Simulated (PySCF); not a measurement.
Species: Cu(NCMe)(SiH3), C₂H₆CuNSi (singlet state).
Bonds: Cu1–N2, Cu1–Si8, N2–C3, C3–C4. Hydrogens: H5, H6, H7 on C4; H9, H10, H11 on Si8.

Lines to be assigned: C 1s: 292.99 (area 1), 293.38 (area 1) eV; N 1s: 406.38 eV; Si 1s: 1844.35 eV; Si 2p3/2: 104.59 eV; Cu 2p3/2: 937.43 eV.

Computed, not measured: delta-SCF UKS SCAN, pcX-2 on the ionised atom (unc-x2c-TZVPall on a metal), pcseg-1 elsewhere, spin-free X2C in PySCF 2.14.0. Geometry: PBE0-D3(BJ)/def2-SVP; no solvent, vibrations or thermal averaging. Metal 2p energies of this one-determinant scheme are less reliable than its 1s energies.

(1) Assign the C 1s lines to atoms.

Answers

(1) 292.99 eV: C3 (carbon bonded to C and N); 293.38 eV: C4 (carbon bonded to C and 3 H). Lowest listed C 1s: C3, bonded to N and C. Highest, 0.39 eV above it: C4, bonded to C and 3 H.

Bonded neighbours of each site: Cu1: N and Si; N2: C and Cu; C3: N and C; C4: C and 3 H; Si8: 3 H and Cu.

Task: Which photon wavelength matches the Si 1s of Si8 threshold?

Result: λ = hc/E = 12398.42 eV Å / 1844.35 eV = 6.722 Å.

The unrestricted hole states depart most from a pure doublet (⟨S²⟩ = 0.75; over 0.85 named) for N 1s of N2 (atom 2) (0.87) and C 1s of C3 (0.98), which makes these values less certain. Spin–orbit coupling isn't in the SCF: each 2p doublet comes from a relaxed spin-free hole plus a matrix of the shell (mean-field spin–orbit coupling and the ground-state 2p splitting), with 2p3/2 averaged over its two sublevels. 2p1/2 minus 2p3/2 (ligand field included): Cu 20.65 eV, Si 0.62 eV. Satellites of the metal's 2p lines aren't described.

The PySCF run behind this (11 atoms in its input) needed 55 s (wall time) on one thread of Arm Neoverse V1, with a peak memory of 0.63 GiB. The host was shared with other jobs, which can slow a run.
